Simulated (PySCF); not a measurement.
Chain-length series, silicon-germanium chain methyl/methyl (end groups after the name). All species are isolated molecules in the gas phase. One relaxed conformer stands for each flexible species; it need not be the lowest. Strings in code marks are SMILES.

Method: PBE-D3(BJ)/def2-TZVP // B3LYP-D3(BJ)/def2-SVP run with PySCF. All candidates: neutral, multiplicity 1. Delta-SCF ions had no search for a lower state. Excitations are Tamm–Dancoff values on a coarser integration grid. The basis has no diffuse functions, so Rydberg states are missing or too high.

```
Quantity                                   Value
--------------------------------------  --------
vertical ionisation energy (Delta-SCF)   8.45 eV
S1 excitation (TDA)                      5.79 eV
HOMO                                    -6.24 eV
```

Q: Say which member has these values.
(A) `C[SiH2][GeH2][SiH2][GeH2][SiH2][GeH2][SiH2][GeH2][CH3]`
(B) `C[SiH2][GeH2][SiH2][GeH2][CH3]`
(C) `C[SiH2][GeH2][CH3]` (C–Si–Ge–C torsion 179°)
(D) `C[SiH2][GeH2][SiH2][GeH2][SiH2][GeH2][CH3]`

A: B, `C[SiH2][GeH2][SiH2][GeH2][CH3]`. The others give `C[SiH2][GeH2][SiH2][GeH2][SiH2][GeH2][SiH2][GeH2][CH3]`: 7.61 eV, 4.69 eV, -5.95 eV; `C[SiH2][GeH2][CH3]` (C–Si–Ge–C torsion 179°): 9.30 eV, 6.22 eV, -6.55 eV; `C[SiH2][GeH2][SiH2][GeH2][SiH2][GeH2][CH3]`: 7.94 eV, 5.14 eV, -6.06 eV
